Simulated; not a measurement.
Program: an electronic-structure code. Geometries: PBE0-D4/def2-TZVP. ΔE: electronic, gas phase. CCSD(T)/CBS adds triple-zeta CCSD(T) − MP2 to the extrapolated MP2 energy (def2 sets, frozen cores). DFT in def2-TZVPP. B3LYP here is the variant with VWN-RPA as its local correlation; programs differ in this. For Ge outer-core shells are correlated without core-valence functions, which leaves a few kJ/mol of doubt a bond. Scalar relativity is left out up to krypton. Each species was taken in one conformer, which may not be the lowest.

Reaction (germylene formation by 1,1-elimination): `C[SiH2][O][GeH2][CH3]` → `CO[SiH2]C` + `[GeH2]`

`C[SiH2][O][GeH2][CH3]`:

```xyz
15

C     0.618    1.877   -0.949
Si    0.588    1.531    0.884
O    -0.284    0.194    1.236
Ge   -0.088   -1.531    0.841
C    -1.225   -1.919   -0.684
H    -0.394    1.997   -1.343
H     1.173    2.797   -1.155
H     1.106    1.066   -1.498
H     1.992    1.373    1.364
H    -0.037    2.670    1.607
H    -0.515   -2.299    2.103
H     1.403   -1.780    0.528
H    -0.901   -1.340   -1.550
H    -1.180   -2.980   -0.935
H    -2.257   -1.656   -0.450
```

`CO[SiH2]C`:

Cartesian coordinates in Å:
```
C 1.037 1.525 -0.454
O 0.582 0.921 0.731
Si -0.719 -0.086 0.780
C -0.427 -1.677 -0.145
H 1.795 2.266 -0.194
H 0.224 2.036 -0.986
H 1.490 0.793 -1.133
H -1.902 0.607 0.188
H -0.959 -0.347 2.221
H -0.254 -1.497 -1.209
H -1.303 -2.327 -0.057
H 0.435 -2.214 0.257
```

`[GeH2]`:

Z-matrix (Å, degrees):
```
Ge
H 1 1.595
H 1 1.594 2 90.6
```

```tsv
level	ΔE (kJ/mol)
B3LYP-D4	277.6
MP2/def2-TZVPP	330.7
SCS-MP2/def2-QZVPP	311.0
CCSD/CBS(def2)	297.4
```

**Question.** What does CCSD(T)/CBS give? (Best estimate.)

**Answer.** The calculation gave: +302.7 kJ/mol. The listed levels differ from it by -25.1, 28.0, 8.3, -5.3 kJ/mol.

Largest T1 diagnostic among the species: 0.012.

In def2-TZVPP, CCSD(T) changes the Hartree–Fock value by +34.9 kJ/mol (the triples alone add +5.3 kJ/mol) and MP2 changes it by +58.5 kJ/mol. The D4 term adds +14.7 kJ/mol with B3LYP and +8.4 kJ/mol with PBE0; it sums over pairs of atoms, weighted by their polarisabilities, and B3LYP, whose exchange is more repulsive, gets the larger term.

CCSD(T)/CBS has its own doubt, a few kJ/mol and more with outer-core shells, so smaller differences from it don't rank the levels.

Wall times of runs on species here (3 to 15 atoms): PBE0-D4/def2-TZVPP single point (3 runs), 0.55 to 6 s each on 2 to 4 threads, plus one NVIDIA H100 GPU for one of the runs; CCSD(T)/def2-QZVPP single point, 6.5 s on 2 threads; CCSD(T)/def2-TZVPP single point (3 runs), 1.2 s to 1.7 min each on 2 to 4 threads, plus one NVIDIA H100 GPU for one of the runs; PBE0-D4/def2-TZVP vibrational analysis (2 runs), 3 s to 1.8 min each on 2 to 4 threads. They ran on AMD EPYC 7R13 or Arm Neoverse V2 (where recorded). Some hosts and some GPUs were shared with other jobs. The program was a development build.
